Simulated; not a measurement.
A set of 12 reactions (group exchange), with CCSD(T)/CBS values in kJ/mol:

| reaction | ΔE |
| --- | --- |
| `[F][GeH]([SH])[Cl]` + CH₄ → `[CH3][GeH]([SH])[Cl]` + H–F | 61.2 |
| `[CH3][InH]/[CH]=C\F` + CH₄ → `[CH3][InH][CH3]` + `C=CF` | 30.0 |
| `F[SiH](Cl)C[SiH3]` + SiH₄ → `F[SiH]([SiH3])C[SiH3]` + HCl | 117.2 |
| `O=C[CH2][ZnH]` + `[OH][InH][Cl]` → `[OH][InH][ZnH]` + `O=CCCl` | 130.0 |
| `C=N[SiH2][SbH2]` + CH₃OH → `OC[SiH2][SbH2]` + `C=N` | 50.7 |
| `F[SiH]1C=N1` + CH₄ → `C[SiH]1C=N1` + H–F | 129.9 |
| `[OH][Zn][CH2]Cl` + `COC(F)[SeH]` → `[OH][Zn][SeH]` + `COC(F)CCl` | -165.6 |
| `C#CCCCCCCC` + `NC=O` → `CCCC(N)=O` + `C#CCCCC` | -27.1 |
| `C[Si](N)(F)Cl` + `BC(Cl)CC` → `B[Si](C)(N)F` + `CCC(Cl)Cl` | 218.4 |
| `C#[C][GeH2][SbH2]` + `OCS` → `S[CH2][SbH2]` + `C#[C][GeH2][OH]` | -33.5 |
| `OBB[SiH3]` + `O=CNCF` → `O=CNC(F)[SiH3]` + `BBO` | 18.6 |
| `C[N](C)[Hf]([OH])([F])[CH2]C(C)(C)C` + CH₄ → `C[N](C)[Hf]([CH3])([OH])[F]` + `CC(C)(C)C` | -0.7 |

Isolated molecules relaxed with PBE0-D4/def2-TZVP; ΔE leaves out vibrations. CCSD(T)/CBS is the MP2 limit (def2-TZVPP, def2-QZVPP) plus CCSD(T) − MP2 in def2-TZVPP, frozen cores. This one scheme is used for every species. Functionals use def2-TZVPP. B3LYP here is the variant with VWN-RPA as its local correlation; programs differ in this. Elements past krypton have def2 core potentials. For Ge, Hf, In, Sb, Se outer-core shells are correlated without core-valence functions, which leaves a few kJ/mol of doubt a bond. Scalar relativity is left out up to krypton. Each species was taken in one conformer, which may not be the lowest. Close contacts that the SMILES don't draw, and that count in the energies: Cl···B 2.13 Å in `BC(Cl)CC`.

(1) Give the mean, mean absolute and largest difference (level minus CCSD(T)/CBS, kJ/mol) for: r2SCAN-D4, B3LYP-D4, ωB97X-V, ωB97M-V, B2PLYP, PBE, r2SCAN, PBE0, B3LYP, HF/def2-TZVPP, MP2/def2-TZVPP, SCS-MP2/def2-QZVPP, MP2/CBS(def2), CCSD/CBS(def2). (Best estimate.)

The largest T1 diagnostic in the set is 0.017, for `[OH][InH][ZnH]` (customary mark 0.02).

CCSD(T)/CBS is a level of theory with its own doubt, and the functionals carry their triple-zeta basis error, so these figures describe this set and don't rank the functionals.

## Answers

(1) The program gave:
| level | mean | mean absolute | largest |
| --- | --- | --- | --- |
| r2SCAN-D4 | 5.1 | 6.3 | 16.3 |
| B3LYP-D4 | 2.7 | 5.0 | 14.0 |
| ωB97X-V | 1.6 | 3.7 | 14.3 |
| ωB97M-V | 2.6 | 4.3 | 11.1 |
| B2PLYP | 3.0 | 5.3 | 15.8 |
| PBE | 0.9 | 9.3 | 19.8 |
| r2SCAN | 4.8 | 7.1 | 17.6 |
| PBE0 | 0.5 | 6.6 | 18.0 |
| B3LYP | 2.3 | 8.6 | 21.0 |
| HF/def2-TZVPP | 1.7 | 13.7 | 27.7 |
| MP2/def2-TZVPP | 3.6 | 5.5 | 11.4 |
| SCS-MP2/def2-QZVPP | 1.9 | 4.7 | 10.1 |
| MP2/CBS(def2) | 2.2 | 4.8 | 10.5 |
| CCSD/CBS(def2) | -0.6 | 2.1 | -5.4 |

Wall times of runs on species here (2 to 29 atoms): PBE0-D4/def2-TZVPP single point (44 runs), 0.15 to 15 s each on 2 to 6 threads, plus one NVIDIA H100 GPU for 7 of the runs; B97M-V/def2-TZVPP single point (34 runs), 0.45 to 17 s each on 2 to 6 threads, plus one NVIDIA H100 GPU for 6 of the runs; MP2/def2-QZVPP single point (33 runs), 3.7 to 45 s each on 2 to 6 threads, plus one NVIDIA H100 GPU for 8 of the runs; PBE0-D4/def2-TZVP vibrational analysis (30 runs), 1.2 s to 3.4 min each on 2 to 4 threads, plus one NVIDIA H100 GPU for 3 of the runs. They ran on various AMD EPYC, Arm Neoverse and Intel Xeon processors (where recorded). Some hosts and some GPUs were shared, so the times are rough. The program was a development build.
